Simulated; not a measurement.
Values are calculated unless marked as measured or tabulated.
The curium ion Cm36+, 60 electrons, occupied as [Kr] 4d10 4f14. Level of theory: non-relativistic Kohn-Sham, PBE, spin-polarised, spherical densities, point nucleus; relativity is left out, which matters for an element this heavy (a radial shooting solver on a logarithmic mesh with Libxc functionals).

Unscreened Slater integrals over Kohn-Sham orbitals (hartree). They are taken over the spin-up orbitals.

integral     value
F0(4f,4f)   2.9222
F2(4f,4f)   1.5396
F4(4f,4f)   1.0024
F6(4f,4f)  0.73259
F0(4f,4d)   2.7885
F2(4f,4d)   1.3897
F4(4f,4d)  0.90066
G1(4f,4d)   1.4533
G3(4f,4d)  0.99050
G5(4f,4d)  0.72393
F0(4f,4p)   2.7482
F2(4f,4p)   1.3719
G2(4f,4p)   1.0686
G4(4f,4p)  0.78473
F0(4f,4s)   2.7377
G3(4f,4s)  0.88487
F0(4d,4d)   2.7133
F2(4d,4d)   1.3922
F4(4d,4d)  0.94453
F0(4d,4p)   2.6770
F2(4d,4p)   1.3802
G1(4d,4p)   1.6923
G3(4d,4p)   1.0881
F0(4d,4s)   2.6664
G2(4d,4s)   1.2930
F0(4p,4p)   2.6499
F2(4p,4p)   1.3925
F0(4p,4s)   2.6400
G1(4p,4s)   1.7889
F0(4s,4s)   2.6318

The run behind this took 0.3 s of wall time on one thread (processor not recorded).
